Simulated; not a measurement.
Program: an electronic-structure code.

Input:

```yaml
crystal:
  periodic: [false, false, false]
  atoms:
    - { symbol: Hf, position_ang: [-0.072513, -0.03813, 0.132949] }
    - { symbol: O, position_ang: [-0.066585, 0.148328, 2.18689] }
    - { symbol: H, position_ang: [-0.449778, -0.289425, 2.947658] }
    - { symbol: O, position_ang: [1.595966, -0.491411, -0.719372] }
    - { symbol: H, position_ang: [2.466068, -0.471142, -1.110284] }
    - { symbol: O, position_ang: [-1.118544, 1.249214, -0.843845] }
    - { symbol: H, position_ang: [-1.51414, 1.975173, -1.319102] }
    - { symbol: O, position_ang: [-1.104535, -1.664738, 0.035899] }
    - { symbol: H, position_ang: [-1.53112, -2.456819, -0.281143] }
    - { symbol: F, position_ang: [1.071647, 1.788482, 1.129306] }
    - { symbol: H, position_ang: [0.691434, 1.290667, 1.926044] }
basis:
  gaussian: { orbitals: def2-SVP }
hamiltonian:
  xc: pbe0
  dispersion: d4
neb:
  order_check: false
  images: 8
  f_tol: 0.03
  max_iterations: 8
  climbing: false
  final_atoms:
    - { symbol: Hf, position_ang: [0.37354049, -0.11858268, 0.17160324] }
    - { symbol: O, position_ang: [-0.79674702, 0.47925719, 2.15913233] }
    - { symbol: H, position_ang: [-1.25649384, 1.23394043, 1.74978672] }
    - { symbol: O, position_ang: [1.3719828, -0.1099579, -1.47894498] }
    - { symbol: H, position_ang: [1.94040398, -0.22546716, -2.23572911] }
    - { symbol: O, position_ang: [-0.89162107, 1.38462755, -0.20426854] }
    - { symbol: H, position_ang: [-1.0500228, 1.83189981, -1.03862552] }
    - { symbol: O, position_ang: [-0.40166848, -1.88205699, 0.2841805] }
    - { symbol: H, position_ang: [-0.93501259, -2.66163177, 0.41591713] }
    - { symbol: F, position_ang: [1.77867825, 0.26532765, 1.46889527] }
    - { symbol: H, position_ang: [-0.16513973, 0.84284286, 2.79305296] }
  initial_path: idpp
  optimiser: bfgs
```

Launched with:

```bash
$ dft run input.yaml --threads 4 --pin off --max-ram 5120MiB --backend cpu --events-out ev --progress --plain --runs-dir out
```

**Question.** What happens when this is run?

**Answer.** The input was rejected before any iteration.

```
Error: YAML parse error: error: line 39 column 14: unknown variant `bfgs`, expected one of quadratic_models, fire, lbfgs
  --> <input>:39:14
   |
37 |     - { symbol: H, position_ang: [-0.16513973, 0.84284286, 2.79305296] }
38 |   initial_path: idpp
39 |   optimiser: bfgs
   |              ^ unknown variant `bfgs`, expected one of quadratic_models, fire, lbfgs
```

Cost: the PBE0-D4/def2-SVP path search behind this (11 atoms in its input) lasted 0.02 s of wall time on 4 threads of Arm Neoverse V1. The host was shared, and the program was a development build.
